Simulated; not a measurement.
`C[CH2][GeH2][Cl]` + H₂S → `S[CH2][GeH2][Cl]` + CH₄  (substitution at a C–C bond)

Calculated with an electronic-structure code (gas phase, PBE0-D4/def2-TZVP geometries, no zero-point term in ΔE). CBS: MP2 limit from def2 TZ/QZ plus the TZ coupled-cluster correction, frozen cores. This one scheme is used for every species. For Ge outer-core shells are correlated without core-valence functions, which leaves a few kJ/mol of doubt a bond. Scalar relativity is left out up to krypton. One conformer a species, not always the lowest.

```json
{"species": "`C[CH2][GeH2][Cl]`", "HF/CBS(def2) energy (Eh)": "-2614.83662"}
{"species": "H₂S", "HF/CBS(def2) energy (Eh)": "-398.72106"}
{"species": "`S[CH2][GeH2][Cl]`", "HF/CBS(def2) energy (Eh)": "-2973.33698"}
{"species": "CH₄", "HF/CBS(def2) energy (Eh)": "-40.21695"}
```

Question: Work out ΔE.

Answer: ΔE = (-2973.33698) + (-40.21695) − (-2614.83662) − (-398.72106) = 0.00375 Eh = +2.4 kcal/mol. CCSD(T)/CBS gives +0.7 kcal/mol.

Largest T1 diagnostic among the species: 0.010.

In def2-TZVPP, CCSD(T) changes the Hartree–Fock value by −1.0 kcal/mol (the triples alone add −0.6 kcal/mol) and MP2 changes it by −1.8 kcal/mol. From BLYP to BHLYP (50 % exact exchange), in def2-TZVPP and without D4, ΔE moves by +1.2 kcal/mol. At CCSD(T), def2-SVP lies +2.1 kcal/mol from the extrapolated value and def2-TZVPP +0.7 kcal/mol.

Wall-clock times of runs on species here (3 to 11 atoms): PBE0-D4/def2-TZVPP single point (4 runs), 0.25 to 3.2 s each; PBE0-D4/def2-TZVP vibrational analysis (4 runs), 1.7 s to 2.3 min each. They ran on 2 to 4 threads of Intel Xeon Platinum 8259CL (where recorded). Some hosts were shared with other jobs. The program was a development build.
